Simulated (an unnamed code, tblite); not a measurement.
Spin states of Ru(C5H4COMe)2 (C₁₄H₁₄O₂Ru), formally d⁶, each relaxed with PBE-D4/def2-SVP in the unnamed code. Electronic energies in the gas phase.

In the def2 sets Ru takes a core potential; there is no spin–orbit coupling. The xTB rows come from tblite. Correlated methods freeze 16 core orbitals; core or outer-core shells of Ru are correlated, in sets that lack core-valence functions. Single mean-field runs in def2-TZVP are fitted with def2-universal-jkfit.

Singlet geometry (C2 within 0.1 Å):

```xyz
31

Ru    0.0002   -0.0188    0.0012
C    -2.1263    0.2819    0.2685
C    -2.9787    0.6584   -0.8943
C    -3.5565   -0.4786   -1.7196
O    -3.1958    1.8350   -1.1623
C    -1.4090    1.2403    1.0842
C    -0.6214    0.5095    2.0345
C    -0.8393   -0.9006    1.8187
C    -1.7650   -1.0484    0.7276
H    -4.1001   -0.0627   -2.5867
H    -2.7527   -1.1590   -2.0675
H    -4.2539   -1.0864   -1.1058
H    -1.4798    2.3280    0.9719
H     0.0440    0.9492    2.7883
H    -0.3902   -1.7178    2.3967
H    -2.1509   -1.9967    0.3355
C     2.1099    0.3628   -0.2951
C     2.9413    0.8761    0.8300
C     3.5740   -0.1585    1.7449
O     3.0987    2.0802    0.9995
C     1.3478    1.2135   -1.1859
C     0.5987    0.3684   -2.0703
C     0.8853   -1.0064   -1.7384
C     1.8153   -1.0172   -0.6411
H     4.0961    0.3543    2.5723
H     2.8043   -0.8461    2.1512
H     4.3004   -0.7805    1.1811
H     1.3649    2.3090   -1.1646
H    -0.0861    0.7106   -2.8566
H     0.4780   -1.8899   -2.2454
H     2.2465   -1.9096   -0.1722
```

Triplet geometry (C2 within 0.1 Å):

```xyz
31

Ru   -0.0361   -0.0759    0.3272
C     1.2233    1.9610    0.9086
C     2.6793    2.0703    1.0853
C     3.5005    2.5081   -0.1183
O     3.2059    1.8045    2.1720
C     0.3199    1.4806    1.9260
C    -1.0302    1.5387    1.4218
C    -0.9541    1.9177    0.0329
C     0.4380    2.0891   -0.2943
H     4.5583    2.6119    0.1846
H     3.4294    1.7571   -0.9347
H     3.1364    3.4713   -0.5322
H     0.6278    1.2453    2.9522
H    -1.9430    1.3605    2.0043
H    -1.7974    2.0759   -0.6515
H     0.8202    2.3849   -1.2796
C    -1.2869   -2.1007   -0.3129
C    -2.7418   -2.2100   -0.4991
C    -3.2830   -2.0350   -1.9102
O    -3.4878   -2.4261    0.4631
C    -0.6302   -2.1590    0.9706
C     0.7948   -2.0514    0.7751
C     1.0170   -1.7767   -0.6225
C    -0.2712   -1.7223   -1.2643
H    -4.3738   -2.2131   -1.9033
H    -3.0861   -1.0055   -2.2800
H    -2.7971   -2.7333   -2.6230
H    -1.1486   -2.3854    1.9104
H     1.5627   -2.1897    1.5468
H     1.9871   -1.6561   -1.1216
H    -0.4334   -1.5366   -2.3336
```

Run but left out: HF/def2-TZVP (triplet: ⟨S²⟩ 2.36, where a pure state has 2.00).

Only these spin states were relaxed. A quintet, which d6 allows, wasn't run and may lie lower.

Task: Estimate which spin state lies lowest at each of these levels, and by how much: GFN1-xTB; GFN2-xTB; PBE-D4/def2-TZVP; BLYP-D4/def2-TZVP; r2SCAN-D4/def2-TZVP; PBE0-D4/def2-TZVP; B2PLYP/def2-TZVP.

Result: 
```csv
level,triplet − singlet (kJ/mol),lowest of these,remarks
GFN1-xTB,165.9,singlet,–
GFN2-xTB,125.7,singlet,–
PBE-D4/def2-TZVP,227.8,singlet,–
BLYP-D4/def2-TZVP,205.2,singlet,–
r2SCAN-D4/def2-TZVP,215.4,singlet,–
PBE0-D4/def2-TZVP,224.5,singlet,–
B2PLYP/def2-TZVP,244.6,singlet,test for broken spin undecided (singlet)
```

Change of the triplet − singlet gap on mixing in exact exchange, in kJ/mol: PBE to PBE0 (25 % exact exchange) -3.2. The xTB methods have no spin-polarisation term.

| state | donor atoms | mean metal–ligand distance (Å) | range (Å) | Mulliken spin on the metal (PBE0) |
| --- | --- | --- | --- | --- |
| singlet | 10 | 2.178 | 2.16–2.19 | 0 |
| triplet | 10 | 2.286 | 2.19–2.46 | 1.60 |

⟨S²⟩ at PBE0-D4/def2-TZVP: singlet 0.00 (pure 0.00), triplet 2.04 (pure 2.00).

Cost: 16 timed runs behind this (inputs of 31 atoms), on 1 to 2 threads of AMD EPYC 7R13, plus one NVIDIA H100 GPU for 12 of the runs. Among them: PBE-D4/def2-TZVP single point in the unnamed code (2 runs), 4.7 to 7 s each on one NVIDIA H100 GPU, with 2 threads; BLYP-D4/def2-TZVP single point in the unnamed code (2 runs), 4.4 to 8.5 s each on one NVIDIA H100 GPU, with 2 threads; PBE0-D4/def2-TZVP single point in the unnamed code (2 runs), 3.9 to 9 s each on one NVIDIA H100 GPU, with 2 threads; r2SCAN-D4/def2-TZVP single point in the unnamed code (2 runs), 7 to 10 s each on one NVIDIA H100 GPU, with 2 threads; PBE-D4/def2-SVP relaxation in the unnamed code (2 runs), 26 to 95 s each on one NVIDIA H100 GPU, with 2 threads. Each time covers all that its run computed. The hosts and some GPUs were shared with other jobs. The unnamed code was a development build.
